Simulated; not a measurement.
Results of a calculation; reference values are marked as such.
Task: Coherent X-ray form factor from a spherical all-electron density. Level of theory: scalar-relativistic Kohn-Sham, PBE, spin-unpolarised, spherical densities, point nucleus (a radial shooting solver on a logarithmic mesh with Libxc functionals).

| sin(theta)/lambda (1/angstrom) | f0 (electrons) |
|---|---|
| 0.05 | 76.601 |
| 0.1 | 75.431 |
| 0.15 | 73.572 |
| 0.2 | 71.143 |
| 0.25 | 68.291 |
| 0.3 | 65.170 |
| 0.4 | 58.680 |
| 0.5 | 52.551 |
| 0.6 | 47.214 |
| 0.8 | 38.967 |
| 1 | 32.867 |
| 1.25 | 26.798 |
| 1.5 | 22.052 |
| 2 | 16.276 |

The species is in the configuration that NIST lists as its ground one. Which atom or ion scatters so?

Result: The francium ion Fr10+, [Xe] 4f14 5d9. Extrapolating in s^2 from the first two rows gives f0(0) = 77.0, near the electron count 77; among species with that count, the fall with angle is slower the higher Z, and the table is that of Z = 87; from so few rows the species is fixed only to a neighbour or two.

The calculation behind this took 0.17 s on one thread (processor not recorded).
